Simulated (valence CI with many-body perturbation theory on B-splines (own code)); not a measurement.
**Cn99+: what the settings do**

Calculated by configuration interaction combined with many-body perturbation theory (CI+MBPT): three valence electrons over a frozen Dirac-Fock core [Ne], radial functions for each j: 6 s, 6 p, 5 d, 3 f, 1 g, with the one-electron correlation potential Σ1 (screened to all orders), the two-electron term Σ2, the three-electron term Σ3, Breit, model QED; selected single and double excitations, second order for the rest, scaled by the run's own slope (own B-spline code, finite nucleus).

The last digits are not significant, and no measured levels were compared; by estimate large intervals hold to a few tenths of a per cent, small ones and those within an open d or f shell to about a per cent. The start configuration was taken from a lighter ion of the sequence.

The reference run has the lowest level (3s^2 3p1/2) J=1/2 and an ionisation energy of 19601.1 eV. Its largest variational space holds 2895 state functions.

Levels are named by their leading jj configuration (3d3/2^4 stands for four electrons in 3d with j = 3/2), which in mixed levels can hold well under half, so a name can repeat and another be missing. Letters in brackets count levels of one name in rising energy.

Changed runs:
A. size limit of the variational space 10000 → 3000; second order for the rest on → off
B. highest l with Σ1, explicit Σ2 and valence Breit (higher l get mean screening factors) 3 → 2
C. hole-hole ladder in Σ2 on → off
D. start configuration 3s2 3p1 → 3s2 4p1 (bad on purpose)

Excitation energies of the reference run in × 10³ cm⁻¹, and shifts in cm⁻¹:

| Level | Reference | A | B | C |
| --- | --- | --- | --- | --- |
| (3s 3p1/2^2) J=1/2 | 2642.1 | 0 | +46 | +116 |
| (3s^2 3p3/2) J=3/2 | 24422 | -0.1 | -30 | -190 |
| (3s 3p1/2 3p3/2) J=3/2 [a] | 26590 | -0.1 | -101 | -275 |
| (3s 3p1/2 3p3/2) J=5/2 | 26850 | -0.1 | -43 | -209 |
| (3s 3p1/2 3p3/2) J=3/2 [b] | 27046 | 0 | +5.2 | -231 |
| (3s 3p1/2 3p3/2) J=1/2 | 27268 | 0 | +39 | -127 |
| (3s^2 3d3/2) J=3/2 | 27736 | +0.1 | +254 | -320 |
| (3s 3p1/2 3d3/2) J=3/2 [a] | 29432 | -0.1 | +59 | -465 |
| (3s 3p1/2 3d3/2) J=5/2 | 29720 | -0.1 | +97 | -475 |
| (3p1/2^2 3p3/2) J=3/2 | 29746 | -0.1 | +98 | -113 |
| (3s 3p1/2 3d3/2) J=1/2 | 30151 | -0.1 | +520 | -458 |
| (3s 3p1/2 3d3/2) J=3/2 [b] | 30360 | 0 | +359 | -328 |
| Ionisation energy (eV) | 19601.1 | 0 | -0.013 | -0.054 |

Run D: It gave no result: the start configuration must fill the lowest shells above the core. The program said: "4p is not the lowest shell of its kind above the core".

Timing: 4 of the runs behind this took 7 to 9.8 s of wall time each, on one thread of Arm Neoverse V1. The hosts were shared with other jobs.
